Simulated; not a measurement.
A nudged elastic band was laid between two geometries of Cl2Zn + H4Si (8 atoms, charge 0, multiplicity 1).

Computed with an electronic-structure code, RKS BHLYP-D4/def2-SVP.

```yaml
movable_images: 7
climbing_image: yes
spring: 5.0 eV/Å²
optimiser: quadratic models (default)
start_path: through a guess of the saddle point
force_threshold: 0.03 eV/Å
iteration_limit: 60
end_points: relaxed
```

First end point:

```xyz
8
Properties=species:S:1:pos:R:3
Zn 0.396 0.048 0.400
Cl 1.635 -0.131 2.101
Cl -0.464 0.266 -1.529
Si -2.908 -0.034 1.032
H -3.144 -1.128 0.074
H -3.761 -0.185 2.230
H -3.097 1.292 0.416
H -1.492 -0.127 1.511
```

Last end point:

```xyz
8
Properties=species:S:1:pos:R:3
Zn -0.843 -0.086 -0.428
Cl 0.655 0.215 2.044
Cl 0.920 -0.146 -1.631
Si -2.962 -0.031 0.633
H -4.035 -0.735 -0.114
H -2.864 -0.667 1.977
H -3.411 1.368 0.861
H -0.295 0.083 2.893
```

(1) What changes between the two ends?

(2) What energy profile does the band end with?

(3) What is the geometry of the highest image?

(4) What are the harmonic wavenumbers there?

## Answers

(1) Bonds broken: Zn1–Cl2, Si4–H8. Bonds formed: Zn1–Si4, Cl2–H8. Cl2Zn + H4Si becomes ClH + ClH3SiZn.

(2) It converged. The highest image is number 4 of 0 to 8, 197.5 kJ/mol above the first end and 101.7 kJ/mol above the last; the last end lies 95.8 kJ/mol above the first. A vibrational analysis at the climbing image gives one clearly imaginary mode, 1197i cm⁻¹: a first-order saddle point. The orbitals stay closed-shell, which can raise the energy where a bond breaks towards radicals; this wasn't checked here.

```csv
image,path coordinate (Å),energy (kJ/mol),Zn1–Cl2 (Å),Si4–H8 (Å),Zn1–Si4 (Å)
0,0.00,0.0,2.11,1.50,3.36
1,0.62,3.4,2.11,1.49,3.45
2,1.24,16.3,2.13,1.48,3.34
3,1.86,83.9,2.20,1.54,2.91
4,2.49,197.5,2.40,1.92,2.58
5,3.16,131.4,2.72,2.42,2.41
6,3.82,100.1,2.85,2.91,2.38
7,4.49,95.8,2.89,3.47,2.37
8,5.16,95.8,2.91,3.50,2.37
```

(3) 
```xyz
8
Properties=species:S:1:pos:R:3
Zn -0.407 0.038 -0.021
Cl 0.564 -0.210 2.155
Cl 0.458 0.213 -1.949
Si -2.756 0.012 1.035
H -3.400 -1.060 0.241
H -3.063 -0.203 2.469
H -3.278 1.336 0.625
H -0.953 -0.127 1.680
```

(4) 1197i, 68, 84, 85, 156, 273, 301, 309, 436, 493, 769, 898, 962, 969, 1317, 2285, 2294, 2298 cm⁻¹.

Run time: 5.6 min on 2 threads of Arm Neoverse V1 (shared host), peak memory 0.26 GiB.
